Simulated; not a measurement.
Species: Th. Configuration: [Rn] 6d2 7s2. All-electron calculation, Dirac Kohn-Sham, LDA (Slater exchange, Perdew-Wang correlation), spin-unpolarised, spherical densities, finite nucleus; open shells fill j = l - 1/2 first; Fermi nuclear charge, rms radius 5.7848 fm. Program: a radial shooting solver on a logarithmic mesh with Libxc functionals.

Normalised radial functions P(r) = r R(r) (large component), r in bohr:

| r | 5d3/2 | 6d5/2 |
|---|---|---|
| 0.001715 | 0.0002 | 0.0000 |
| 0.002013 | 0.0003 | 0.0000 |
| 0.002362 | 0.0004 | 0.0000 |
| 0.002772 | 0.0006 | 0.0001 |
| 0.003253 | 0.0008 | 0.0001 |
| 0.003817 | 0.0012 | 0.0002 |
| 0.00448 | 0.0018 | 0.0002 |
| 0.005257 | 0.0026 | 0.0004 |
| 0.006169 | 0.0038 | 0.0006 |
| 0.007182 | 0.0054 | 0.0009 |
| 0.008428 | 0.0079 | 0.0014 |
| 0.00989 | 0.0116 | 0.0021 |
| 0.01161 | 0.0169 | 0.0033 |
| 0.01362 | 0.0245 | 0.0049 |
| 0.01598 | 0.0353 | 0.0073 |
| 0.01876 | 0.0504 | 0.0108 |
| 0.02201 | 0.0713 | 0.0157 |
| 0.02583 | 0.0993 | 0.0224 |
| 0.03031 | 0.1361 | 0.0315 |
| 0.03557 | 0.1826 | 0.0431 |
| 0.04174 | 0.2387 | 0.0575 |
| 0.04899 | 0.3023 | 0.0743 |
| 0.05749 | 0.3683 | 0.0921 |
| 0.06746 | 0.4270 | 0.1089 |
| 0.07917 | 0.4645 | 0.1208 |
| 0.0929 | 0.4628 | 0.1233 |
| 0.109 | 0.4037 | 0.1110 |
| 0.1279 | 0.2743 | 0.0801 |
| 0.1501 | 0.0749 | 0.0299 |
| 0.1762 | -0.1728 | -0.0348 |
| 0.2068 | -0.4229 | -0.1023 |
| 0.2426 | -0.6109 | -0.1552 |
| 0.2847 | -0.6701 | -0.1748 |
| 0.3341 | -0.5560 | -0.1474 |
| 0.3921 | -0.2673 | -0.0714 |
| 0.4601 | 0.1458 | 0.0394 |
| 0.54 | 0.5918 | 0.1573 |
| 0.6337 | 0.9648 | 0.2471 |
| 0.7436 | 1.1807 | 0.2775 |
| 0.8727 | 1.2054 | 0.2316 |
| 1.024 | 1.0638 | 0.1129 |
| 1.192 | 0.8356 | -0.0471 |
| 1.399 | 0.5712 | -0.2330 |
| 1.642 | 0.3418 | -0.4025 |
| 1.927 | 0.1775 | -0.5278 |
| 2.261 | 0.0789 | -0.5944 |
| 2.653 | 0.0296 | -0.6020 |
| 3.114 | 0.0091 | -0.5610 |
| 3.654 | 0.0023 | -0.4867 |
| 4.288 | 0.0004 | -0.3945 |
| 5.032 | 0.0001 | -0.2980 |
| 5.905 | 0.0000 | -0.2082 |
| 6.929 | 0.0000 | -0.1330 |
| 8.132 | 0.0000 | -0.0768 |
| 9.543 | 0.0000 | -0.0395 |
| 11.2 | 0.0000 | -0.0179 |
| 13.14 | 0.0000 | -0.0070 |

5d3/2: eigenvalue -94.303 eV, 2 radial nodes at r = 0.158, 0.436 bohr, <r> = 0.914 bohr, 90 % of the charge inside 1.33 bohr. 6d5/2 (empty): eigenvalue -2.877 eV, 3 radial nodes at r = 0.162, 0.436, 1.14 bohr, <r> = 3.25 bohr, 90 % of the charge inside 5.08 bohr.

Cost: the calculation behind this took 0.19 s of wall time on one thread (processor not recorded).
